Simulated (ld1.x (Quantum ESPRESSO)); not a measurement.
# PBE PAW dataset for antimony, scalar-relativistic all-electron reference.

* Element: Sb (Z = 51)
* Generator: ld1.x (Quantum ESPRESSO) 7.5
* Type: PAW
* Functional: PBE
* Relativity: scalar-relativistic
* Frozen core: [Ar] 3d10
* Valence charge: 23
* Reference configuration: 4s2 4p6 4d10 5s1 5p4
* Partial waves: 4s (bound): rcut 1.20, rcutus 1.30 bohr; 5s (bound): rcut 1.20, rcutus 1.30 bohr; 4p (bound): rcut 1.20, rcutus 1.40 bohr; 5p (bound): rcut 1.20, rcutus 1.40 bohr; 4d (bound): rcut 1.00, rcutus 1.15 bohr; 4d channel at 0.35 Ry: rcut 1.00, rcutus 1.15 bohr
* Local potential: all-electron potential smoothed inside 1.20 bohr (lloc = -1)
* Core correction: Bessel-smoothed model core inside 0.95 bohr
* Augmentation charge: BESSEL, radius 0.90 bohr

All-electron outer shells of the reference configuration (PBE, scalar-relativistic, ld1.x):

```csv
shell,level (eV),outermost node (bohr),outermost maximum (bohr)
3p,-751.87,0.13,0.29
3d,-517.34,–,0.24
4s,-150.30,0.39,0.73
4p,-103.25,0.39,0.76
4d,-34.91,0.38,0.84
5s,-13.62,0.95,1.88
5p,-5.41,1.04,2.32
```

Q: Does the generator finish with these settings?

A: Yes, a potential is produced and its reference levels are reproduced.

Q: Is the overlap operator S = 1 + Σ q|β⟩⟨β| positive definite (Bessel basis up to 400 Ry)?

A: No: its lowest eigenvalue is -0.121, in the p channel, so the generalised eigenproblem breaks down once the basis is large enough.

Q: Tests: 4s2 4p6 4d10 5s2 5p3; 4s2 4p6 4d10 5s2 5p2; 4s2 4p6 4d10 5s2 5p1; 4s2 4p6 4d10 5s2 5p3.3; 4s2 4p6 4d9 5s2 5p4; 4s2 4p6 4d10 5s2 5p2.5; 4s2 4p6 4d10 5s0 5p5. Which has the largest error in its energy relative to the reference configuration, and how large is it?

A: 4s2 4p6 4d10 5s2 5p1, with +15 meV (all-electron minus pseudo) on +16.17 eV.

The ghost test of this file was not conclusive. Its overlap operator is not positive definite in a basis up to 400 Ry (lowest eigenvalue p -0.12), so the file is unfit for use: the generalised eigenproblem breaks down once the basis is large enough, and its test numbers describe a broken file.

The run behind this took 1.8 s on one thread (processor not recorded).
